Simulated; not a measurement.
The same redistribution along the group F, Cl, Br.

Program: an electronic-structure code. Geometries: PBE0-D4/def2-TZVP. ΔE: electronic, gas phase. CCSD(T)/CBS adds triple-zeta CCSD(T) − MP2 to the extrapolated MP2 energy (def2 sets, frozen cores). Functionals use def2-TZVPP. B3LYP here is the variant with VWN-RPA as its local correlation; programs differ in this. For Br outer-core shells are correlated without core-valence functions, which leaves a few kJ/mol of doubt a bond. Scalar relativity is left out up to krypton. Each species was taken in one conformer, which may not be the lowest.

```tsv
reaction	CCSD(T)/CBS(def2) (eV)
`[F][AlH][CH2][SiH3]` + `BB(C)OC` → `C[O][AlH][F]` + `BB(C)C[SiH3]`	-0.10
`[SiH3][CH2][AlH][Cl]` + `BB(C)OC` → `C[O][AlH][Cl]` + `BB(C)C[SiH3]`	-0.10
`[SiH3][CH2][AlH][Br]` + `BB(C)OC` → `C[O][AlH][Br]` + `BB(C)C[SiH3]`	?
```

Fill in the missing values. (Best estimate.)

The calculation gave: `[SiH3][CH2][AlH][Br]` + `BB(C)OC` → `C[O][AlH][Br]` + `BB(C)C[SiH3]`: -0.09 eV.

Largest T1 diagnostic: 0.013, for `BB(C)OC`.

Wall times of runs on species here: PBE0-D4/def2-TZVP vibrational analysis (5 runs), 91 s to 5.2 min each. They ran on 2 to 4 threads of various Arm Neoverse and Intel Xeon processors (where recorded). Some shared hosts; development build.
